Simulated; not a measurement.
All-electron atom: Mo XXXII in [Ne] 3s1. All-electron calculation, scalar-relativistic Kohn-Sham, TASK exchange with Perdew-Wang LDA correlation, spin-polarised, spherical densities, finite nucleus; open shells are filled with parallel spins first (spin-orbit coupling, left out, can overturn this in heavy ions); meta-GGA in the generalised Kohn-Sham scheme; Fermi nuclear charge, rms radius 4.4091 fm. Program: a radial shooting solver on a logarithmic mesh with Libxc functionals.

Normalised radial functions P(r) = r R(r), r in bohr:

r          1s up    2s up  2s down
0.00134   0.7896   0.2645   0.2645
0.001663  0.9568   0.3203   0.3202
0.002064  1.1556   0.3865   0.3865
0.002582  1.3995   0.4675   0.4675
0.003205  1.6746   0.5585   0.5584
0.004009  2.0038   0.6666   0.6666
0.004976  2.3634   0.7836   0.7836
0.006176  2.7605   0.9108   0.9108
0.007726  3.2016   1.0484   1.0484
0.009589  3.6375   1.1778   1.1778
0.0119    4.0560   1.2906   1.2906
0.01489   4.4309   1.3692   1.3693
0.01848   4.6853   1.3814   1.3815
0.02293   4.7802   1.2990   1.2990
0.02869   4.6567   1.0771   1.0772
0.03561   4.2931   0.7024   0.7025
0.04455   3.6713   0.1355   0.1357
0.05529   2.8965  -0.5600  -0.5598
0.06862   2.0583  -1.3293  -1.3290
0.08585   1.2601  -2.0711  -2.0708
0.1066    0.6665  -2.5709  -2.5708
0.1322    0.2887  -2.7189  -2.7191
0.1654    0.0935  -2.4468  -2.4477
0.2053    0.0232  -1.8632  -1.8650
0.2548    0.0039  -1.1705  -1.1713
0.3188    0.0004  -0.5701  -0.5667
0.3957    0.0000  -0.2181  -0.2118
0.495     0.0000  -0.0560  -0.0533
0.6144    0.0000  -0.0102  -0.0092
0.7625    0.0000  -0.0011  -0.0009
0.954     0.0000  -0.0001  0.0000
1.184     0.0000  0.0000  0.0000

1s up: eigenvalue -21569 eV, 0 radial nodes, <r> = 0.0352 bohr, 90 % of the charge inside 0.0630 bohr. 2s up: eigenvalue -4420.4 eV, 1 radial node at r = 0.0466 bohr, <r> = 0.151 bohr, 90 % of the charge inside 0.232 bohr. 2s down: eigenvalue -4418.5 eV, 1 radial node at r = 0.0466 bohr, <r> = 0.151 bohr, 90 % of the charge inside 0.232 bohr.

Empty levels of this run are not shown, since the potential may be unsettled where no density lies.

The calculation behind this took 0.14 s on one thread (processor not recorded).
